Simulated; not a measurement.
The numbers below are computed, except where a source is named.
Fr2+, 85 electrons, occupied as [Hg] 6p5.

Code: a radial shooting solver on a logarithmic mesh with Libxc functionals. Model: Dirac Kohn-Sham, LDA (Slater exchange, Perdew-Wang correlation), spin-unpolarised, spherical densities, finite nucleus; open shells fill j = l - 1/2 first; Fermi nuclear charge, rms radius 5.6951 fm.

Energy parts (hartree):
total: -24304.9072
kinetic: 28925.3623
electron-nucleus: -61980.4194
Hartree: 9169.8525
exchange-correlation: -419.7026

Orbitals (lengths in bohr, moments of r in powers of bohr; r(max) is where P^2 peaks):
orbital,occ.,eigenvalue (hartree),<r>,r(max),<r^4>
1s1/2,2,-3713.169,0.01481,0.008962,2.633e-07
2s1/2,2,-679.2053,0.06152,0.05281,0.00003672
2p1/2,2,-654.3896,0.05013,0.03816,0.00002129
2p3/2,4,-547.6062,0.05968,0.04647,0.00003697
3s1/2,2,-167.9410,0.1600,0.1487,0.001314
3p1/2,2,-156.5473,0.1507,0.1380,0.001124
3p3/2,4,-132.3227,0.1680,0.1547,0.001683
3d3/2,4,-113.6628,0.1453,0.1194,0.001083
3d5/2,6,-108.6097,0.1505,0.1239,0.001218
4s1/2,2,-41.03168,0.3503,0.3324,0.02767
4p1/2,2,-35.97201,0.3497,0.3288,0.02858
4p3/2,4,-29.83409,0.3853,0.3619,0.04171
4d3/2,4,-21.60354,0.3852,0.3509,0.04566
4d5/2,6,-20.46104,0.3962,0.3608,0.05088
4f5/2,6,-9.68896,0.3945,0.3117,0.06265
4f7/2,8,-9.40874,0.4002,0.3161,0.06619
5s1/2,2,-8.69603,0.7502,0.7046,0.5621
5p1/2,2,-6.82893,0.7884,0.7303,0.7073
5p3/2,4,-5.50321,0.8717,0.8041,1.059
5d3/2,4,-2.80110,1.015,0.8933,2.164
5d5/2,6,-2.61708,1.048,0.9197,2.466
6s1/2,2,-1.60736,1.737,1.571,16.52
6p1/2,2,-1.12516,1.981,1.752,29.05
6p3/2,3,-0.93765,2.222,1.963,45.78

The highest occupied level is 6p3/2 at -25.515 eV. The electron density at the nucleus is 4.069e+06 e/bohr^3. Summed over all electrons, <r^2> = 56.68 bohr^2, which gives a Langevin (diamagnetic) susceptibility term of -44.9 x 10^-6 cm^3/mol. For comparison, the ionisation energy in NIST's Atomic Spectra Database is 34 eV (semi-empirical). In exact Kohn-Sham theory the highest level is minus the ionisation energy, but local and semilocal functionals leave it too shallow, through self-interaction and a potential that decays too fast; potentials with the right tail come closer.

Beside tabulated values, note that spin-unpolarised runs miss the spin-polarisation part of the exchange energy of open shells.

Timing: the calculation behind this took 0.19 s on one thread (processor not recorded).
